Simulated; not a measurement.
Input:
A basis named .json is the Basis Set Exchange file of that set.

Input:
```yaml
crystal:
  periodic: [false, false, false]
  atoms:
    - {symbol: Ti, position_ang: [-0.06250553, -0.34995921, -0.15182726]}
    - {symbol: O, position_ang: [1.12299645, 0.66889612, -0.65082988]}
    - {symbol: O, position_ang: [-0.95110625, 0.29349171, 1.06835486]}
basis:
  gaussian:
    orbitals: def2-QZVPPD.json
hamiltonian:
  xc: hf
magnetization: {spin_polarized: true, initial_magnetization: 2}
```

Q: What final total energy does it print?

A: -998.16224 Eh (HF/def2-QZVPPD). The basis has 225 functions.

This state (charge 0, triplet) is run at the relaxed geometry of the species with charge 0 and multiplicity 1, and is a spin state other than that species' own.

The determinant is spin-contaminated: <S^2> is 2.36 against 2.00 for a pure state.
